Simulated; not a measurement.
Born–Oppenheimer molecular dynamics of CH2FOSi (6 atoms, charge 0, multiplicity 2). It starts from a relaxed structure.

Level of theory: UHF/STO-3G.

```
ensemble             : NVT, Langevin thermostat
time step            : 0.25 fs
steps asked          : 166
set temperature      : 2000 K
friction             : 0.02 /fs
temperature schedule : 41 steps to 2000 K, then 125 steps to 10 K
seed                 : 982606
```

Frames 2.5 fs apart, positions in Å.

Velocities at 5.0 fs (Å/ps):

```
C 8.33 2.10 -8.92
Si -3.30 5.76 4.50
O 2.67 12.84 -9.35
F -0.01 -5.30 9.71
H 22.47 42.54 -46.59
H 3.41 -0.13 -11.24
```

```xyz
6
Properties=species:S:1:pos:R:3 time_fs=5.0 energy_less_start_eV=0.301 T=988
C -0.438 0.921 -0.962
Si -0.373 -0.418 0.298
O 1.146 -0.565 0.803
F -0.652 -1.894 -0.442
H -0.931 1.926 -1.182
H 1.446 0.223 1.252
6
Properties=species:S:1:pos:R:3 time_fs=7.5 energy_less_start_eV=0.373 T=1589
C -0.416 0.933 -0.988
Si -0.387 -0.403 0.308
O 1.160 -0.527 0.781
F -0.647 -1.898 -0.421
H -0.819 1.963 -1.304
H 1.453 0.278 1.236
6
Properties=species:S:1:pos:R:3 time_fs=10.0 energy_less_start_eV=0.375 T=1658
C -0.401 0.949 -1.017
Si -0.410 -0.387 0.305
O 1.183 -0.479 0.768
F -0.636 -1.892 -0.398
H -0.630 1.909 -1.394
H 1.468 0.348 1.218
6
Properties=species:S:1:pos:R:3 time_fs=12.5 energy_less_start_eV=0.448 T=1173
C -0.376 0.954 -1.040
Si -0.431 -0.373 0.296
O 1.204 -0.433 0.772
F -0.629 -1.889 -0.367
H -0.474 1.930 -1.452
H 1.482 0.431 1.182
6
Properties=species:S:1:pos:R:3 time_fs=15.0 energy_less_start_eV=0.559 T=860
C -0.350 0.940 -1.057
Si -0.446 -0.359 0.290
O 1.217 -0.395 0.777
F -0.625 -1.885 -0.339
H -0.363 1.993 -1.505
H 1.463 0.500 1.158
6
Properties=species:S:1:pos:R:3 time_fs=17.5 energy_less_start_eV=0.504 T=1325
C -0.330 0.913 -1.079
Si -0.458 -0.340 0.283
O 1.228 -0.357 0.781
F -0.623 -1.875 -0.316
H -0.260 1.971 -1.446
H 1.415 0.525 1.134
6
Properties=species:S:1:pos:R:3 time_fs=20.0 energy_less_start_eV=0.443 T=1121
C -0.309 0.885 -1.106
Si -0.464 -0.317 0.274
O 1.236 -0.322 0.782
F -0.622 -1.860 -0.294
H -0.141 1.906 -1.323
H 1.359 0.604 1.129
6
Properties=species:S:1:pos:R:3 time_fs=22.5 energy_less_start_eV=0.417 T=1303
C -0.290 0.852 -1.134
Si -0.458 -0.298 0.261
O 1.231 -0.294 0.780
F -0.626 -1.840 -0.273
H -0.025 1.931 -1.204
H 1.272 0.662 1.111
6
Properties=species:S:1:pos:R:3 time_fs=25.0 energy_less_start_eV=0.451 T=1214
C -0.277 0.829 -1.161
Si -0.448 -0.277 0.252
O 1.218 -0.259 0.777
F -0.641 -1.813 -0.254
H 0.031 1.912 -1.066
H 1.211 0.680 1.074
6
Properties=species:S:1:pos:R:3 time_fs=27.5 energy_less_start_eV=0.428 T=1332
C -0.274 0.825 -1.184
Si -0.436 -0.260 0.245
O 1.188 -0.217 0.781
F -0.656 -1.783 -0.234
H 0.048 1.828 -0.947
H 1.223 0.724 1.056
6
Properties=species:S:1:pos:R:3 time_fs=30.0 energy_less_start_eV=0.515 T=1271
C -0.276 0.831 -1.197
Si -0.429 -0.244 0.236
O 1.147 -0.174 0.786
F -0.673 -1.755 -0.217
H 0.079 1.778 -0.862
H 1.272 0.772 1.077
6
Properties=species:S:1:pos:R:3 time_fs=32.5 energy_less_start_eV=0.625 T=1031
C -0.278 0.847 -1.212
Si -0.423 -0.230 0.228
O 1.100 -0.131 0.792
F -0.691 -1.734 -0.199
H 0.112 1.790 -0.821
H 1.314 0.765 1.099
```

Of the whole run (42 fs, mean temperature of the second half 1079 K): The schedule's set-point averaged 671 K over the second half and the system 1079 K, so it lags behind the ramp. A run of 0.042 ps of so small a system gives no equilibrium averages. Limits of this set-up: minimal basis.

Run time: 64 s on 1 thread of Arm Neoverse V1, with other jobs on the host, peak memory 0.079 GiB.
